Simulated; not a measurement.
Values are calculated unless marked as measured or tabulated.
Problem. All-electron atom: Po20+ in [Kr] 4d10 4f14 5s2 5p2. Code: a radial shooting solver on a logarithmic mesh with Libxc functionals. Model: Dirac Kohn-Sham, PBE, spin-unpolarised, spherical densities, finite nucleus; open shells fill j = l - 1/2 first; Fermi nuclear charge, rms radius 5.5628 fm. Some entries of the table are withheld. Estimate them.

orbital,occ.,eigenvalue (eV),<r^2> (bohr^2)
1s1/2,2,-93510.76,0.0003357
2s1/2,2,-17247.82,0.005018
2p1/2,2,-16607.20,0.003515
2p3/2,4,-14150.01,0.004692
3s1/2,2,(1),0.03244
3p1/2,2,-4239.695,0.02939
3p3/2,4,-3686.721,0.03566
3d3/2,4,-3207.832,(2)
3d5/2,6,-3090.863,(3)
4s1/2,2,-1396.620,0.1533
4p1/2,2,(4),0.1546
4p3/2,4,(5),0.1838
4d3/2,4,-920.8603,0.1873
4d5/2,6,-894.7010,0.1969
4f5/2,6,-622.0113,0.1993
4f7/2,8,-615.6849,0.2040
5s1/2,2,-584.3839,0.6243
5p1/2,2,(6),0.6697
5p3/2,0,(7),0.7672
5d3/2,0,-418.7834,0.8898
5d5/2,0,-412.1131,0.9206
6s1/2,0,-325.9193,1.851

Solution. 
(1) 3s1/2 eigenvalue (eV): -4531.357
(2) 3d3/2 <r^2> (bohr^2): 0.02707
(3) 3d5/2 <r^2> (bohr^2): 0.02877
(4) 4p1/2 eigenvalue (eV): -1268.503
(5) 4p3/2 eigenvalue (eV): -1129.879
(6) 5p1/2 eigenvalue (eV): -534.3491
(7) 5p3/2 eigenvalue (eV): -497.6232

Time and hardware: the run behind this took 0.16 s of wall time on one thread (processor not recorded).
